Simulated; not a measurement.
PBE exchange is replaced step by step with exact exchange (0 % is PBE, 25 % PBE0; no dispersion term), basis def2-SVP. System: cis-MoO2(hfac)2 (C₁₀H₂F₁₂MoO₆). Total charge 0; singlet. Geometry: r2SCAN-D4/def2-SVP.

Geometry of the singlet:

```xyz
31

Mo   -1.2233    1.4115    1.1508
O    -1.9441    1.1533    2.6482
O    -1.6357    2.9843    0.7214
O    -0.4011   -0.6820    1.1108
C    -0.6324   -1.6053    0.2984
C     0.3977   -2.7447    0.3308
F     0.4515   -3.2880    1.5453
F     1.6059   -2.2374    0.0398
F     0.1202   -3.7038   -0.5565
C    -1.7036   -1.6556   -0.6182
C    -2.6148   -0.6135   -0.6787
C    -3.8354   -0.6996   -1.6011
F    -4.9526   -0.6068   -0.8788
F    -3.8599   -1.8534   -2.2764
F    -3.8087    0.3041   -2.4781
O    -2.5764    0.4884   -0.0301
H    -1.8328   -2.5235   -1.2620
O     0.6430    1.7425    1.8504
C     1.8274    1.5297    1.4178
C     2.8923    1.8080    2.4844
F     2.6860    1.0245    3.5430
F     2.8165    3.0815    2.8734
F     4.1248    1.5780    2.0190
C     2.1953    1.0959    0.1539
C     1.2163    0.9280   -0.8477
C     1.6228    0.3902   -2.2282
F     1.2236    1.2203   -3.1893
F     1.0201   -0.7961   -2.4156
F     2.9425    0.2118   -2.3347
O    -0.0095    1.1472   -0.7240
H     3.2444    0.9105   -0.0682
```

In the def2 sets Mo takes a core potential; there is no spin–orbit coupling. Single mean-field runs in def2-SVP are fitted with def2-universal-jkfit. The restricted singlet is unstable towards broken spin symmetry in Hartree–Fock (as tested in another run); at PBE-D4/def2-SVP, PBE with 5 % exact exchange/def2-SVP, PBE with 10 % exact exchange/def2-SVP, PBE with 15 % exact exchange/def2-SVP and others this wasn't settled.

| exact exchange (%) | HOMO (eV) | LUMO (eV) | gap (eV) |
| --- | --- | --- | --- |
| 0 | -7.37 | -4.47 | 2.90 |
| 5 | -7.65 | -4.36 | 3.29 |
| 15 | -8.19 | -4.13 | 4.06 |
| 25 | -8.72 | -3.89 | 4.84 |
| 35 | -9.26 | -3.63 | 5.62 |
| 50 | -10.04 | -3.23 | 6.81 |

Estimate the row for 10 %.


```
exact exchange (%)  HOMO (eV)  LUMO (eV)  gap (eV)
                10      -7.92      -4.25      3.67
```

Time and hardware: 7 timed runs behind this (inputs of 31 atoms) needed 4.2 to 12 s of wall time each (median 7.5 s), on one NVIDIA H100 GPU, with 2 threads of AMD EPYC 7R13. For example: PBE-D4/def2-SVP single point, 6.5 s. Launch command: `dft run in.yaml --threads 2 --pin off --events-out ev --progress --plain --max-ram 32768MiB --backend cuda --devices 0, --max-vram 18GiB`. The hosts and some GPUs were shared, so the times are rough. The program was a development build.
